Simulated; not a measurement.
Two isomers of C2H8GeSi: A = `C=[C]([SiH3])[GeH3]`, B = `C[CH]1[SiH2][GeH2]1`.

Computed with an electronic-structure code on PBE0-D4/def2-TZVP structures; ΔE is electronic, products minus reactants. CCSD(T)/CBS is the MP2 limit (def2-TZVPP, def2-QZVPP) plus CCSD(T) − MP2 in def2-TZVPP, frozen cores. DFT in def2-TZVPP. For Ge outer-core shells are correlated without core-valence functions, which leaves a few kJ/mol of doubt a bond. Scalar relativity is left out up to krypton.

A:

Z-matrix (Å, degrees):
```
Si
C 1 1.862
H 1 1.488 2 110.4
H 1 1.488 2 110.4 3 -118.7
H 1 1.488 2 109.7 3 120.7
Ge 2 1.949 1 120.6 3 59.6
C 2 1.334 1 120.3 3 -120.4
H 6 1.539 2 108.5 1 179.9
H 6 1.539 2 110.3 1 -59.8
H 6 1.539 2 110.3 1 59.6
H 7 1.089 2 122.7 1 180.0
H 7 1.089 2 122.0 1 -0.0
```

B:

```xyz
12

C     0.434   -0.249    1.526
C     0.206   -0.553    0.060
Si   -1.409   -0.100   -0.808
Ge    0.626    0.826   -1.344
H     1.496   -0.280    1.783
H    -0.087   -0.968    2.168
H     0.065    0.745    1.794
H     0.586   -1.529   -0.245
H    -2.370    0.697   -0.006
H    -2.075   -1.131   -1.641
H     1.026    2.193   -0.783
H     1.500    0.348   -2.504
```

Problem. Which isomer does CCSD(T)/CBS put lower? Give the gap. (An estimate is asked.)

Solution. Computed: A, by 3.9 kcal/mol.

Problem. Give E(B) − E(A) in kcal/mol with PBE0-D4, CCSD(T)/def2-TZVPP, B2PLYP, HF/def2-TZVPP, PBE-D4, MP2/def2-TZVPP, CCSD/def2-TZVPP. (An estimate is asked.)

Solution. Computed: PBE0-D4 -0.7, CCSD(T)/def2-TZVPP 5.6, B2PLYP 5.8, HF/def2-TZVPP 14.3, PBE-D4 -0.9, MP2/def2-TZVPP 3.7, CCSD/def2-TZVPP 6.2. The order is the other way round with PBE0-D4, PBE-D4.

Largest T1 diagnostic: 0.012.

In def2-TZVPP, CCSD(T) changes the Hartree–Fock value by −8.8 kcal/mol (the triples alone add −0.7 kcal/mol) and MP2 changes it by −10.6 kcal/mol.

Wall times of runs on species here (12 atoms): PBE-D4/def2-TZVPP single point (2 runs), 1.9 to 2.9 s each; PBE0-D4/def2-TZVPP single point (2 runs), 2.3 to 3.7 s each; MP2/def2-QZVPP single point (2 runs), 19 to 31 s each; PBE0-D4/def2-TZVP relaxation (2 runs), 18 to 93 s each; CCSD(T)/def2-TZVPP single point (2 runs), 52 s to 3.4 min each. They ran on 4 threads of Arm Neoverse V2 or Intel Xeon 6975P-C. The hosts were shared with other jobs. The program was a development build.
